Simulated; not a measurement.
Coupled-cluster diagnostics for Ge2C4.

Geometry of the singlet (r2SCAN-D4/def2-SVP):

| atom | x (Å) | y (Å) | z (Å) |
| --- | --- | --- | --- |
| Ge1 | -0.812 | 0.969 | 0.716 |
| Ge2 | 1.699 | 1.397 | 0.780 |
| C3 | -0.862 | -0.911 | -0.530 |
| C4 | 1.449 | -0.185 | -0.249 |
| C5 | -1.943 | -0.362 | -0.071 |
| C6 | 0.470 | -0.909 | -0.646 |

Correlated methods freeze 22 core orbitals; core or outer-core shells of Ge are correlated, in sets that lack core-valence functions. Another isomer (singlet) lies 0.47 eV lower at PBE0-D4/def2-TZVP; other spin states weren't run for this one.

Problem. Estimate the CCSD(T) correlation energy, the shares of MP2 and (T), T1 and the reference's ⟨S²⟩ for: charge 0, singlet, own geometry in def2-TZVPP; and the rough time on 4 threads of Arm Neoverse V2 on a shared host.

Solution. 
| state | basis | correlation (eV) | MP2 share (%) | (T) share (%) | T1 | ⟨S²⟩ (pure) | wall time | remarks |
| --- | --- | --- | --- | --- | --- | --- | --- | --- |
| charge 0, singlet, own geometry | def2-TZVPP | -30.892 | 96.2 | 6.8 | 0.019 | 0.00 (0.00) | 3.4 min | restricted SCF unstable |
Customary marks for T1 are 0.02 (closed shells), 0.045 (open shells) and about 0.05 (3d metals). T1 stays under 0.02 throughout.
